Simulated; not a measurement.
## Energy profile

The step: CH₇NSi ([CH3][NH][SiH3]) + AsH₃ → SiAsH₅ ([SiH3][AsH2]) + CH₅N ([CH3][NH2]); bonds formed: Si1–As8, N2–H7; bonds broken: Si1–N2, H7–As8 (atoms numbered as in the saddle structure below).

```xyz
14
angstrom
Si -0.0903 0.0324 1.5883
N 0.5440 -0.5898 -0.0329
C -0.4241 -1.3802 -0.8113
H 0.8787 0.9385 2.2259
H -1.4963 0.4562 1.4890
H -0.0630 -1.2715 2.3273
H 0.6321 0.4218 -0.4722
As 0.0021 2.4926 -0.4389
H 1.4398 -1.0677 0.0562
H -1.2438 -0.7122 -1.0827
H -0.8066 -2.2154 -0.2244
H 0.0420 -1.7538 -1.7221
H -0.7469 2.0872 -1.7104
H 1.3320 2.5620 -1.1918
```

Electronic energies by CCSD(T) at an estimated basis limit (MP2 extrapolated from triple and quadruple zeta, plus CCSD(T) − MP2 in triple zeta), on PBE0-D4/def2-TZVP structures; CH$_{10}$AsNSi, singlet; no counterpoise correction. Computed with an electronic-structure code (basis: def2-TZVPP and def2-QZVPP); correlated methods freeze the cores. Filled d shells of the heavier atoms are correlated. The def2 sets are not built for correlating such inner shells, so the correlated values are less sure here. Extrapolation: Hartree–Fock as exp(−7.88 √X), correlation as X^−2.97.

**Question.** Give the profile in kcal/mol, counted from the separated reactants. (An estimate is asked for; the value comes from the calculation.)

**Answer.** Computed:
```
                                                                                                                                                              point  kcal/mol
                   separated: CH$_{7}$NSi (linked as [CH3][NH][SiH3]; Si1, N2, C3, H4, H5, H6, H9, H10, H11, H12; singlet) + AsH$_{3}$ (H7, As8, H13, H14; singlet)      0.00
                                                                                                                                                    start structure     -1.92
                                                                                                                                                             saddle     27.17
                                                                                                                                                      end structure     -0.91
separated: SiAsH$_{5}$ (linked as [SiH3][AsH2]; Si1, H4, H5, H6, As8, H13, H14; singlet) + CH$_{5}$N (linked as [CH3][NH2]; N2, C3, H7, H9, H10, H11, H12; singlet)      3.25
```

No T1 diagnostic of these runs exceeds 0.013.

For scale, one of the runs: CCSD(T)/def2-TZVPP, 292 basis functions, launched by `dft run in.yaml --threads 8 --pin off --events-out ev --progress --plain --max-ram 19148MiB`. The run took 4 min on 8 CPU threads of an Arm Neoverse V1 (shared host), with 8.8 GiB of host memory at its peak.
